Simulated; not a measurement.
No3+, 99 electrons, occupied as [Hg] 5f14 6p5 (not the ground configuration). Calculated with a radial shooting solver on a logarithmic mesh with Libxc functionals: scalar-relativistic Kohn-Sham, exchange-only LDA, spin-unpolarised, spherical densities, point nucleus.

Local quantities along the radius. ELF = 1/(1 + alpha^2) is the electron localisation function; alpha = (tau - tau_W)/tau_unif compares the Pauli kinetic energy density with that of the uniform gas. tau is taken from the large components.

```
   r/bohr * ELF (the largest magnitude, 1, reaches the edge; | marks zero)
0.0008836 |                                                      *
 0.001179 |                                                      *
 0.001584 |                                                      *
 0.002113 |                                                      *
 0.002841 |                                                      *
  0.00379 |                                                      *
 0.005095 |                                                     *
 0.006795 |                                                   *
 0.009136 |                                          *
  0.01219 |                          *
  0.01638 |                 *
  0.02185 |                         *
  0.02938 |                                      *
  0.03918 |                                       *
  0.05268 |                         *
  0.07026 |                   *
  0.09447 |                                  *
    0.126 |                                  *
   0.1694 |                 *
   0.2259 |                                *
   0.3013 |                                     *
   0.4051 |                *
   0.5404 |                           *
   0.7265 |                                 *
    0.969 |                         *
    1.303 |                         *
    1.738 |                      *
    2.336 |        *
    3.116 |*
    4.189 *
```

On this mesh the ELF has minima near r = 0.016, 0.061, 0.17, 0.41 bohr, which separate the shells, and maxima near 0.034 (0.75), 0.11 (0.70), 0.26 (0.70), 0.63 (0.64), 1.3 (0.48).

Timing: the calculation behind this took 0.19 s of wall time on one thread (processor not recorded).
